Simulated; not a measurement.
Mo4+, configuration [Kr] 5s2 (not the ground configuration).

Calculated with a radial shooting solver on a logarithmic mesh with Libxc functionals: Dirac Kohn-Sham, exchange-only LDA, spin-unpolarised, spherical densities, finite nucleus; Fermi nuclear charge, rms radius 4.4091 fm.

Energy parts (hartree):
| part | energy |
|---|---|
| total | -4037.16693 |
| kinetic | 4188.15826 |
| electron-nucleus | -9683.70095 |
| Hartree | 1572.04823 |
| exchange | -113.67248 |

Orbitals (lengths in bohr, moments of r in powers of bohr):
| orbital | occ. | eigenvalue (hartree) | <1/r> | small-component weight |
|---|---|---|---|---|
| 1s1/2 | 2 | -729.1845 | 43.50 | 2.34e-02 |
| 2s1/2 | 2 | -104.8672 | 9.899 | 4.80e-03 |
| 2p1/2 | 2 | -96.70933 | 9.883 | 4.81e-03 |
| 2p3/2 | 4 | -92.80137 | 9.410 | 4.65e-03 |
| 3s1/2 | 2 | -19.60040 | 3.387 | 1.28e-03 |
| 3p1/2 | 2 | -16.49646 | 3.290 | 1.23e-03 |
| 3p3/2 | 4 | -15.85105 | 3.175 | 1.19e-03 |
| 3d3/2 | 4 | -10.34688 | 2.990 | 1.07e-03 |
| 3d5/2 | 6 | -10.22432 | 2.961 | 1.06e-03 |
| 4s1/2 | 2 | -4.37475 | 1.280 | 3.13e-04 |
| 4p1/2 | 2 | -3.45070 | 1.175 | 2.72e-04 |
| 4p3/2 | 4 | -3.34616 | 1.144 | 2.63e-04 |
| 5s1/2 | 2 | -1.45748 | 0.5471 | 8.41e-05 |

The highest occupied level is 5s1/2 at -39.660 eV. The density falls to 0.001 e/bohr^3 at r = 3.84 bohr.

Run on one thread of a shared host, so times are rough (Arm Neoverse N1): 0.13 s of CPU time, 0.13 s wall, 15 iterations on 2189 mesh points.
